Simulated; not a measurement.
# Nudged elastic band run: Ta₁₆O

The input (input.yaml):

```yaml
crystal:
  lattice:
    - [6.62, 0.0, 0.0]
    - [0.0, 6.62, 0.0]
    - [0.0, 0.0, 6.62]
  atoms:
    - { symbol: Ta, position: [0.0001153, 0.01435621, -0.00764351] }
    - { symbol: Ta, position: [0.50011511, 0.00627683, 0.00042799] }
    - { symbol: Ta, position: [0.00011418, 0.4994925, -0.00763431] }
    - { symbol: Ta, position: [0.00011471, 0.01435595, 0.50723218] }
    - { symbol: Ta, position: [0.24984847, 0.25692099, 0.24979236] }
    - { symbol: Ta, position: [0.50011307, 0.50752626, 0.00042101] }
    - { symbol: Ta, position: [0.50011509, 0.00628057, 0.49915935] }
    - { symbol: Ta, position: [0.75037595, 0.25691971, 0.24979213] }
    - { symbol: Ta, position: [0.00011352, 0.4994965, 0.50721832] }
    - { symbol: Ta, position: [0.20502136, 0.75694379, 0.24979099] }
    - { symbol: Ta, position: [0.25755233, 0.25691402, 0.74979126] }
    - { symbol: Ta, position: [0.50011286, 0.50753094, 0.49916037] }
    - { symbol: Ta, position: [0.79522357, 0.75694298, 0.24978986] }
    - { symbol: Ta, position: [0.7426758, 0.2569161, 0.7497914] }
    - { symbol: Ta, position: [0.24985901, 0.75690832, 0.74979259] }
    - { symbol: Ta, position: [0.75036547, 0.75690978, 0.7497909] }
    - { symbol: O, position: [0.50012401, 0.75686527, 0.2497938] }
basis:
  ecutwfc: 420.0
kpoints:
  mp_grid: { grid: [3, 3, 3] }
hamiltonian:
  xc: pbe
scf:
  occupations: { method: gaussian, width: 0.1 }
  lower_state_search: "off"
neb:
  images: 5
  f_tol: 0.05
  initial_path: idpp
  max_iterations: 32
  optimiser: fire
  spring: { min: 2.0, max: 10.0 }
  final_atoms:
    - { symbol: Ta, position: [-0.00760076, -0.00013683, 0.00034492] }
    - { symbol: Ta, position: [0.49361466, -0.00015282, 0.00032167] }
    - { symbol: Ta, position: [0.0004196, 0.49986488, -0.00771458] }
    - { symbol: Ta, position: [-0.0076031, -0.00013576, 0.49912199] }
    - { symbol: Ta, position: [0.24300482, 0.2501508, 0.24972504] }
    - { symbol: Ta, position: [0.48555011, 0.49985569, -0.00767832] }
    - { symbol: Ta, position: [0.49361542, -0.00014826, 0.49911372] }
    - { symbol: Ta, position: [0.74303154, 0.29502326, 0.24972308] }
    - { symbol: Ta, position: [0.00042106, 0.49986552, 0.50715055] }
    - { symbol: Ta, position: [0.24297794, 0.74953679, 0.24972813] }
    - { symbol: Ta, position: [0.24301521, 0.24243655, 0.7497237] }
    - { symbol: Ta, position: [0.4855559, 0.4998589, 0.50714582] }
    - { symbol: Ta, position: [0.74301143, 0.70477319, 0.24971825] }
    - { symbol: Ta, position: [0.74301446, 0.25015814, 0.74972379] }
    - { symbol: Ta, position: [0.24302758, 0.75732051, 0.74972658] }
    - { symbol: Ta, position: [0.74303055, 0.74953172, 0.74971791] }
    - { symbol: O, position: [0.74301675, 0.9998982, 0.2497322] }
  order_check: true
```

Run as:

```bash
$ dft run input.yaml --threads 4 --pin off --max-ram 10240MiB --backend cpu --events-out ev --progress --plain --runs-dir out
```

Output, in part (warnings, iteration lines):

```
NEB end point (image 0): max|allowed force component| = 5.001e-3 eV/Å (the criterion of neb.relax_end_points is 1.000e-2)
NEB end point (image 6): max|allowed force component| = 8.026e-3 eV/Å (the criterion of neb.relax_end_points is 1.000e-2)
NEB iter   1: max|band force component| = 5.830e0 eV/Å  barrier→ = 3.0886 eV  barrier← = 3.0886 eV  Δτ_max = 0.1188 Å  (59 SCF iters)
NEB iter   2: max|band force component| = 2.198e0 eV/Å  barrier→ = 2.2716 eV  barrier← = 2.2716 eV  Δτ_max = 0.1449 Å  (43 SCF iters)
NEB iter   3: max|band force component| = 2.462e0 eV/Å  barrier→ = 1.9580 eV  barrier← = 1.9580 eV  Δτ_max = 0.0119 Å  (43 SCF iters)
NEB iter   4: max|band force component| = 2.263e0 eV/Å  barrier→ = 1.8865 eV  barrier← = 1.8865 eV  Δτ_max = 0.0230 Å  (31 SCF iters)
NEB iter   5: max|band force component| = 1.873e0 eV/Å  barrier→ = 1.7717 eV  barrier← = 1.7717 eV  Δτ_max = 0.0326 Å  (35 SCF iters)
NEB iter   6: max|band force component| = 1.364e0 eV/Å  barrier→ = 1.6534 eV  barrier← = 1.6534 eV  Δτ_max = 0.0396 Å  (35 SCF iters)
NEB iter   7: max|band force component| = 9.482e-1 eV/Å  barrier→ = 1.5623 eV  barrier← = 1.5623 eV  Δτ_max = 0.0416 Å  (35 SCF iters)
NEB iter   8: max|band force component| = 1.445e0 eV/Å  barrier→ = 1.5030 eV  barrier← = 1.5030 eV  Δτ_max = 0.0376 Å  (35 SCF iters)
NEB iter   9: max|band force component| = 1.784e0 eV/Å  barrier→ = 1.4478 eV  barrier← = 1.4478 eV  Δτ_max = 0.0328 Å  (35 SCF iters)
NEB iter  10: max|band force component| = 1.784e0 eV/Å  barrier→ = 1.3515 eV  barrier← = 1.3515 eV  Δτ_max = 0.0503 Å  (38 SCF iters)
NEB iter  11: max|band force component| = 1.407e0 eV/Å  barrier→ = 1.1981 eV  barrier← = 1.1981 eV  Δτ_max = 0.0688 Å  (40 SCF iters)
NEB iter  12: max|band force component| = 1.135e0 eV/Å  barrier→ = 1.0265 eV  barrier← = 1.0265 eV  Δτ_max = 0.0835 Å  (40 SCF iters)
NEB iter  13: max|band force component| = 1.496e0 eV/Å  barrier→ = 0.9242 eV  barrier← = 0.9242 eV  Δτ_max = 0.0123 Å  (40 SCF iters)
NEB iter  14: max|band force component| = 1.162e0 eV/Å  barrier→ = 0.9022 eV  barrier← = 0.9022 eV  Δτ_max = 0.0223 Å  (32 SCF iters)
NEB iter  15: max|band force component| = 8.359e-1 eV/Å  barrier→ = 0.8645 eV  barrier← = 0.8645 eV  Δτ_max = 0.0288 Å  (35 SCF iters)
NEB iter  16: max|band force component| = 9.596e-1 eV/Å  barrier→ = 0.8186 eV  barrier← = 0.8186 eV  Δτ_max = 0.0373 Å  (36 SCF iters)
NEB iter  17: max|band force component| = 9.765e-1 eV/Å  barrier→ = 0.7701 eV  barrier← = 0.7701 eV  Δτ_max = 0.0482 Å  (36 SCF iters)
NEB iter  18: max|band force component| = 8.794e-1 eV/Å  barrier→ = 0.7232 eV  barrier← = 0.7232 eV  Δτ_max = 0.0582 Å  (38 SCF iters)
NEB iter  19: max|band force component| = 7.050e-1 eV/Å  barrier→ = 0.6824 eV  barrier← = 0.6824 eV  Δτ_max = 0.0731 Å  (38 SCF iters)
NEB iter  20: max|band force component| = 7.326e-1 eV/Å  barrier→ = 0.6469 eV  barrier← = 0.6469 eV  Δτ_max = 0.0860 Å  (38 SCF iters)
NEB iter  21: max|band force component| = 7.526e-1 eV/Å  barrier→ = 0.6151 eV  barrier← = 0.6151 eV  Δτ_max = 0.0957 Å  (38 SCF iters)
NEB iter  22: max|band force component| = 5.929e-1 eV/Å  barrier→ = 0.5756 eV  barrier← = 0.5756 eV  Δτ_max = 0.0093 Å  (38 SCF iters)
NEB iter  23: max|band force component| = 8.585e-1 eV/Å  barrier→ = 0.5569 eV  barrier← = 0.5568 eV  CI = image 2  Δτ_max = 0.0127 Å  (30 SCF iters)
NEB iter  24: max|band force component| = 8.970e-1 eV/Å  barrier→ = 0.5680 eV  barrier← = 0.5680 eV  CI = image 2  Δτ_max = 0.0258 Å  (28 SCF iters)
NEB iter  25: max|band force component| = 9.098e-1 eV/Å  barrier→ = 0.5947 eV  barrier← = 0.5947 eV  CI = image 2  Δτ_max = 0.0386 Å  (32 SCF iters)
NEB iter  26: max|band force component| = 1.227e0 eV/Å  barrier→ = 0.6377 eV  barrier← = 0.6377 eV  CI = image 2  Δτ_max = 0.0486 Å  (34 SCF iters)
NEB iter  27: max|band force component| = 1.684e0 eV/Å  barrier→ = 0.6860 eV  barrier← = 0.6860 eV  CI = image 2  Δτ_max = 0.0759 Å  (35 SCF iters)
NEB iter  28: max|band force component| = 1.814e0 eV/Å  barrier→ = 0.7221 eV  barrier← = 0.7221 eV  CI = image 2  Δτ_max = 0.0268 Å  (35 SCF iters)
NEB iter  29: max|band force component| = 1.593e0 eV/Å  barrier→ = 0.7211 eV  barrier← = 0.7211 eV  CI = image 2  Δτ_max = 0.0501 Å  (29 SCF iters)
NEB iter  30: max|band force component| = 1.190e0 eV/Å  barrier→ = 0.7204 eV  barrier← = 0.7204 eV  CI = image 2  Δτ_max = 0.0667 Å  (32 SCF iters)
NEB iter  31: max|band force component| = 6.692e-1 eV/Å  barrier→ = 0.7210 eV  barrier← = 0.7210 eV  CI = image 2  Δτ_max = 0.0093 Å  (33 SCF iters)
NEB iter  32: max|band force component| = 6.640e-1 eV/Å  barrier→ = 0.7211 eV  barrier← = 0.7211 eV  CI = image 2  Δτ_max = 0.0186 Å  (26 SCF iters)
Error: NEB band did not converge after 32 iterations: max|band force component| = 6.64e-1 eV/Å (threshold 5.0e-2); raise `neb.max_iterations` in a new run, which can start from the last band evaluated (`neb.initial_path`, with `crystal.atoms` and `neb.final_atoms` set to its first and last images), …
```

The run ended unconverged. The band didn't meet its force threshold, so its energies are provisional: the largest band force was still 0.66 eV/Å, and over the last iterations the top stayed at 0.72 eV. Limits of this set-up: coarse k mesh, a small cell, in which the defect meets its images, a typed lattice constant that wasn't relaxed here.

Final band (atoms are numbered from 1 in the order of the input):

| image | path coordinate (Å) | energy (eV) | Ta6–O17 (Å) | Ta10–O17 (Å) | Ta12–O17 (Å) |
| --- | --- | --- | --- | --- | --- |
| 0 | 0.00 | 0.00 | 2.33 | 1.95 | 2.33 |
| 1 | 0.56 | 0.43 | 2.80 | 1.98 | 2.80 |
| 2 | 0.94 | 0.72 | 3.08 | 2.02 | 3.08 |
| 3 | 1.51 | 0.19 | 3.45 | 2.09 | 3.45 |
| 4 | 2.24 | 0.44 | 3.73 | 2.81 | 3.73 |
| 5 | 2.87 | 0.51 | 3.86 | 3.25 | 3.86 |
| 6 | 3.48 | 0.00 | 4.09 | 3.70 | 4.09 |

Time of the run: 32 min on 4 threads of Intel(R) Xeon(R) Platinum 8259CL CPU @ 2.50GHz (Skylake/Cascade Lake) (shared host), peak memory 2.7 GiB.
